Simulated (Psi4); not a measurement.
calcium atom (Ca), singlet.

Here is a job for Psi4.
```
memory 2 GB

molecule {
0 1
  Ca    0.00000000    0.00000000    0.00000000
}

set basis def2-tzvp

energy('tpssh')
print_variables()
```

Task: What does this run give for the number of basis functions and total energy?

Result: 
```json
{
  "number_of_basis_functions": "36",
  "total_energy": "-677.5640 Eh"
}
```
